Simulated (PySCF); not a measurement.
Highest harmonic wavenumber (cm⁻¹) of eight silicon and germanium compounds: PBE-D3(BJ) beside PBE0-D3(BJ), computed with PySCF for isolated molecules in the bases named; differences from unrounded values. The eight are the first of their class met in an unordered collection, after screening for sound electronic states; none was chosen by its value. Each level has its own optimised geometry.

```csv
molecule,basis,PBE0-D3(BJ),PBE-D3(BJ),difference
"C3H6O2Si, SMILES O1C(=C)OC1[SiH3]",def2-SVP,3333,3242,-91
"Se(OH)(GeH3) (GeH4OSe), SMILES O[Se][GeH3]",def2-SVP,3852,[?],[?]
"Si(Cl)(OH)(NH2)2 (ClH₅N₂OSi), SMILES N[Si](N)(O)Cl",def2-SVP,3940,3768,-172
"C4H10OSi, SMILES C[C@H]1OC[Si@H]1C",def2-SVP,3168,3081,-87
"Si(F)(Br)(OH)(NH2) (BrFH₃NOSi), SMILES F[Si](N)(Br)O",def2-SVP,3911,[?],[?]
"Si(Cl)2(Me)(OH) (CH4Cl2OSi), SMILES C[Si](O)(Cl)Cl",def2-SVP,3928,3761,-167
"hexafluorodisilane (F6Si2), SMILES F[Si](F)(F)[Si](F)(F)F",def2-SVP,1003,[?],[?]
"Si(H)(OH)2(SeH) (H4O2SeSi), SMILES O[SiH]([SeH])O",def2-SVP,3929,3755,-174
```

Problem. Complete the blanks. (Estimate from the structure and the level; the computed values follow.)

Solution. 
- Si(F)(Br)(OH)(NH2) (BrFH₃NOSi), SMILES F[Si](N)(Br)O, PBE-D3(BJ): 3739
- Si(F)(Br)(OH)(NH2) (BrFH₃NOSi), SMILES F[Si](N)(Br)O, difference: -172
- hexafluorodisilane (F6Si2), SMILES F[Si](F)(F)[Si](F)(F)F, PBE-D3(BJ): 964
- hexafluorodisilane (F6Si2), SMILES F[Si](F)(F)[Si](F)(F)F, difference: -39
- Se(OH)(GeH3) (GeH4OSe), SMILES O[Se][GeH3], PBE-D3(BJ): 3667
- Se(OH)(GeH3) (GeH4OSe), SMILES O[Se][GeH3], difference: -185

PBE-D3(BJ) lies below PBE0-D3(BJ) in 8 and above it in 0 of the eight; the mean signed difference is -136 and the largest -185 cm⁻¹.
